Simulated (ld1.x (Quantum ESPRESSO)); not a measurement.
# Pseudopotential generation for astatine (At): ultrasoft, PBEsol, scalar-relativistic.

ld1.x (Quantum ESPRESSO) 7.5 was run on this input:

```
&input
   title='At', zed=85., rel=1, dft='PBESOL', iswitch=3,
   config='[Xe] 4f14 5d10 6s2 6p3 6d-2',
   nld=3, rlderiv=2.45, eminld=-5.0, emaxld=5.0, deld=0.02
 /
 &inputp
   pseudotype=3, tm=.true., lloc=-1, rcloc=2.05,
   nlcc=.true., new_core_ps=.true.,
   which_augfun='PSQ', rmatch_augfun_nc=.true.,
   file_pseudopw='At.UPF', file_wfcaegen='ae.wfc', file_wfcncgen='nc.wfc', file_beta='beta', file_chi='chi', file_wfcusgen='us.wfc'
 /
6
6S  1  0   2.00   0.00  1.80  1.90  0.0
6S  1  0   0.00  -1.45  1.80  1.90  0.0
6P  2  1   3.00   0.00  1.70  2.25  0.0
6P  2  1   0.00   3.10  1.70  2.25  0.0
6D  3  2  -2.00   0.20  1.65  2.25  0.0
6D  3  2  -2.00   1.60  1.65  2.25  0.0
 &test
   configts(1)='6s2 6p3'
 /
```

Command:

```bash
ld1.x < At.in > At.out
```

Resulting log (shortened: banner, matrices, multipoles, cross overlaps and the repeated all-electron block are left out):

```
Program LD1 v.7.5
     --------------------------- All-electron run ----------------------------

     At
     scalar relativistic calculation

     atomic number is 85.00
     dft =PBESOL   lsd =0 sic =0 latt =0  beta=0.20 tr2=1.0E-14
     Exchange-correlation= PBESOL
                           (   1   4  10   8   0   0   0)
     mesh =1285 r(mesh) = 100.21809 a.u. xmin = -7.00 dx = 0.01250
     1 Ry =  13.60569312 eV, c = 137.03599908

     n l     nl                  e(Ry)          e(Ha)          e(eV)
     1 0     1S 1( 2.00)     -7050.8700     -3525.4350    -95931.9738
     2 0     2S 1( 2.00)     -1279.4227      -639.7114    -17407.4332
     2 1     2P 1( 6.00)     -1088.1050      -544.0525    -14804.4221
     3 0     3S 1( 2.00)      -313.2213      -156.6107     -4261.5935
     3 1     3P 1( 6.00)      -258.9676      -129.4838     -3523.4335
     4 0     4S 1( 2.00)       -74.8264       -37.4132     -1018.0648
     4 1     4P 1( 6.00)       -57.0642       -28.5321      -776.3976
     3 2     3D 1(10.00)      -206.2435      -103.1217     -2806.0857
     5 0     5S 1( 2.00)       -15.1196        -7.5598      -205.7122
     5 1     5P 1( 6.00)        -9.9916        -4.9958      -135.9432
     4 2     4D 1(10.00)       -37.3196       -18.6598      -507.7591
     4 3     4F 1(14.00)       -15.7136        -7.8568      -213.7939
     5 2     5D 1(10.00)        -4.3106        -2.1553       -58.6493
     6 0     6S 1( 2.00)        -2.7443        -1.3721       -37.3381
     6 1     6P 1( 3.00)        -1.7004        -0.8502       -23.1351

     final scf error:  4.0E-16 reached in  26 iterations

     Etot =  -45721.834306 Ry,  -22860.917153 Ha, -622077.246593 eV

     Ekin =   52267.705225 Ry,   26133.852613 Ha,  711138.357537 eV
     Encl = -114498.079132 Ry,  -57249.039566 Ha,-1557825.727845 eV
     Eh   =   17317.788590 Ry,    8658.894295 Ha,  235620.517126 eV
     Exc  =    -809.248989 Ry,    -404.624495 Ha,  -11010.393411 eV

     normalization and overlap integrals

     s(1S/1S) =  1.000000  <r> =   0.0153  <r2> =    0.0003  r(max) =   0.0093
     s(2S/2S) =  1.000000  <r> =   0.0643  <r2> =    0.0049  r(max) =   0.0541
     s(2P/2P) =  1.000000  <r> =   0.0588  <r2> =    0.0042  r(max) =   0.0454
     s(3S/3S) =  1.000000  <r> =   0.1659  <r2> =    0.0315  r(max) =   0.1526
     s(3P/3P) =  1.000000  <r> =   0.1685  <r2> =    0.0330  r(max) =   0.1545
     s(4S/4S) =  1.000000  <r> =   0.3633  <r2> =    0.1489  r(max) =   0.3438
     s(4P/4P) =  1.000000  <r> =   0.3885  <r2> =    0.1714  r(max) =   0.3614
     s(3D/3D) =  1.000000  <r> =   0.1528  <r2> =    0.0273  r(max) =   0.1249
     s(5S/5S) =  1.000000  <r> =   0.7881  <r2> =    0.6950  r(max) =   0.7370
     s(5P/5P) =  1.000000  <r> =   0.8946  <r2> =    0.9002  r(max) =   0.8145
     s(4D/4D) =  1.000000  <r> =   0.4065  <r2> =    0.1904  r(max) =   0.3706
     s(4F/4F) =  1.000000  <r> =   0.4177  <r2> =    0.2071  r(max) =   0.3270
     s(5D/5D) =  1.000000  <r> =   1.1181  <r2> =    1.4330  r(max) =   0.9703
     s(6S/6S) =  1.000000  <r> =   1.8829  <r2> =    3.9666  r(max) =   1.6818
     s(6P/6P) =  1.000000  <r> =   2.3487  <r2> =    6.1975  r(max) =   2.0800

     ------------------------ End of All-electron run ------------------------

     --------------------- Generating US pseudopotential ---------------------

      Generating local potential from pseudized AE potential:
      Matching radius rcloc =   2.0500

      Local pseudo, rcloc= 2.029 Estimated cut-off energy=     5.74 Ry

      Computing core charge for nlcc:

       r > 1.56 : true rho core
      Core charge pseudized with two Bessel functions
      Integrated core pseudo-charge :  19.77
      Wfc-us  6S rcutus= 1.882  Estimated cut-off energy=    13.25 Ry
      Wfc-us  6S rcutus= 1.882  Estimated cut-off energy=    15.53 Ry
      Wfc-us  6P rcutus= 2.242  Estimated cut-off energy=    15.24 Ry
      Wfc-us  6P rcutus= 2.242  Estimated cut-off energy=    28.30 Ry
      Wfc-us  6D rcutus= 2.242  Estimated cut-off energy=    21.64 Ry
      Wfc-us  6D rcutus= 2.242  Estimated cut-off energy=    23.72 Ry

     Q pseudized with Bessel functions
     Expected ecutrho=     141.1566 due to l1=  2   l2=  2

     ------------------- End of pseudopotential generation -------------------

     Computing logarithmic derivative in   2.46236
     Computing logarithmic derivative in   2.46236
     Computing the partial wave expansion
     R is outside the sphere for l=    0 j= 0.00
     R is outside the sphere for l=    0 j= 0.00
     R is outside the sphere for l=    1 j= 0.00
     R is outside the sphere for l=    1 j= 0.00
     R is outside the sphere for l=    2 j= 0.00
     R is outside the sphere for l=    2 j= 0.00

     ---------------------- Testing the pseudopotential ----------------------

     At
     scalar relativistic calculation

     atomic number is 85.00   valence charge is  7.00
     dft =PBESOL   lsd =0 sic =0 latt =0  beta=0.20 tr2=1.0E-14
     mesh =1285 r(mesh) = 100.21809 xmin = -7.00 dx = 0.01250

     n l     nl             e AE (Ry)        e PS (Ry)    De AE-PS (Ry)
     1 0     6S   1( 2.00)       -2.74430       -2.74430        0.00001
     2 1     6P   1( 3.00)       -1.70040       -1.70040        0.00000

     eps = 1.9E-15  iter =  3

     Etot =  -45721.834306 Ry,  -22860.917153 Ha, -622077.246593 eV
     Etotps =   -58.415340 Ry,     -29.207670 Ha,    -794.781194 eV

     Ekin =       5.465317 Ry,       2.732659 Ha,      74.359429 eV
     Encl =     -36.405294 Ry,     -18.202647 Ha,    -495.319263 eV
     Ehrt =      10.439888 Ry,       5.219944 Ha,     142.041909 eV
     Ecxc =     -42.739837 Ry,     -21.369918 Ha,    -581.505104 eV
     (Ecc =     -37.952493 Ry,     -18.976246 Ha,    -516.369971 eV)
     Epseu=       4.824586 Ry,       2.412293 Ha,      65.641835 eV

     ---------------------- End of pseudopotential test ----------------------
```

Generation and configuration tests took about 3.3 s on one core of a shared server CPU.
